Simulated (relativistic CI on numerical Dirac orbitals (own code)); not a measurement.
# Og⁸⁹⁺: computed level list

Calculated at this level of theory: Dirac-Coulomb-Breit CI, KLI orbitals optimised for each configuration, model QED (radiative potential, 1s self-energy scaled to tabulated hydrogen-like ionisation energies up to Z = 110 and extrapolated), unscaled Slater integrals (own radial code, finite nucleus).

Configurations in the expansion (outside the closed core [Ar]): 3d¹⁰4s, 3d¹⁰4p, 3d¹⁰4d, 3d¹⁰4f, 3d¹⁰5s, 3d¹⁰5p, 3d⁹4s², 3d¹⁰5d, 3d⁸4s4p², 3d⁹4p², 3d¹⁰5f, 3d¹⁰5g, 3d⁹4s4p, 3d⁹4p4d, 3d⁸4s4d², 3d¹⁰6s. Levels of other configurations are missing.

The lowest level is 3d¹⁰4s ²S1/2, with 100 % of that term; Hund's rules for 3d¹⁰4s give ²S with J = 1/2, in agreement.

| No. | Configuration | Term | J | E (eV) | % | Next component (%) | Landé g |
| --- | --- | --- | --- | --- | --- | --- | --- |
| 1 | 3d¹⁰4s | ²S | 1/2 | 0.00 | 100 |  | 1.975 |
| 2 | 3d¹⁰4p | ²P° | 1/2 | 218.54 | 100 |  | 0.639 |
| 3 | 3d¹⁰4p | ²P° | 3/2 | 1569.13 | 100 |  | 1.316 |
| 4 | 3d¹⁰4d | ²D | 3/2 | 1878.45 | 100 |  | 0.782 |
| 5 | 3d¹⁰4d | ²D | 5/2 | 2105.94 | 100 |  | 1.184 |
| 6 | 3d¹⁰4f | ²F° | 5/2 | 2413.86 | 100 |  | 0.841 |
| 7 | 3d¹⁰4f | ²F° | 7/2 | 2488.09 | 100 |  | 1.128 |
| 8 | 3d¹⁰5s | ²S | 1/2 | 3856.39 | 100 |  | 1.986 |
| 9 | 3d¹⁰5p | ²P° | 1/2 | 3962.89 | 100 |  | 0.650 |
| 10 | 3d⁹4s² | ²D | 5/2 | 4208.98 | 100 |  | 1.168 |
| 11 | 3d⁹4s4p | ⁴D° | 5/2 | 4398.38 | 29 | 28 ⁴P° | 1.238 |
| 12 | 3d⁹4s4p | ²F° | 7/2 | 4414.75 | 43 | 34 ⁴F° | 1.209 |
| 13 | 3d⁹4s4p | ²F° | 5/2 | 4417.01 | 37 | 29 ²D° | 1.115 |
| 14 | 3d⁹4s4p | ²P° | 3/2 | 4418.67 | 39 | 31 ²D° | 1.113 |
| 15 | 3d¹⁰5p | ²P° | 3/2 | 4606.56 | 100 |  | 1.323 |
| 16 | 3d⁹4p²(1S) | ²D | 5/2 | 4644.63 | 38 | 18 ⁴D | 1.168 |
| 17 | 3d¹⁰5d | ²D | 3/2 | 4757.23 | 100 |  | 0.789 |
| 18 | 3d⁹4s² | ²D | 3/2 | 4812.00 | 100 |  | 0.764 |
| 19 | 3d¹⁰5d | ²D | 5/2 | 4870.23 | 100 |  | 1.190 |
| 20 | 3d⁹4s4p | ⁴F° | 3/2 | 5001.69 | 64 | 17 ²D° | 0.600 |
| 21 | 3d¹⁰5f | ²F° | 5/2 | 5009.14 | 99 |  | 0.848 |
| 22 | 3d⁹4s4p | ²F° | 5/2 | 5018.03 | 40 | 34 ⁴F° | 0.981 |
| 23 | 3d⁹4s4p | ²P° | 3/2 | 5023.44 | 30 | 28 ²D° | 1.073 |
| 24 | 3d⁹4s4p | ⁴D° | 1/2 | 5025.12 | 51 | 43 ²P° | 0.400 |
| 25 | 3d¹⁰5f | ²F° | 7/2 | 5049.81 | 100 |  | 1.134 |
| 26 | 3d¹⁰5g | ²G | 7/2 | 5126.76 | 100 |  | 0.880 |
| 27 | 3d¹⁰5g | ²G | 9/2 | 5146.15 | 100 |  | 1.102 |
| 28 | 3d⁹4p²(1S) | ²D | 3/2 | 5250.15 | 44 | 31 ⁴F | 0.763 |
| 29 | 3d⁹4s4p | ⁴F° | 9/2 | 5754.50 | 100 |  | 1.307 |
| 30 | 3d⁹4s4p | ²D° | 5/2 | 5763.28 | 42 | 33 ⁴P° | 1.304 |

Energies count from the lowest computed level; ° marks odd parity. Percentages are summed over parent terms; the parents shown are those of the largest component, closed shells are left out there.

The mean weight of the leading LS term, summed over parents, in these 30 levels is 78 %, and that of the leading jj configuration (from the same eigenvectors) 100 %, so jj coupling describes them better and the LS labels are nominal.

At this charge energies of transitions that change n are usually good to better than 1 %, and those within a shell (Δn = 0) to a few per cent.

LS names give the leading component of a level, which can be under half, so a name can repeat, a term be missing and a line seem to break the LS rules.

The calculation behind this took 0.97 s (wall time) on one thread (processor not recorded).
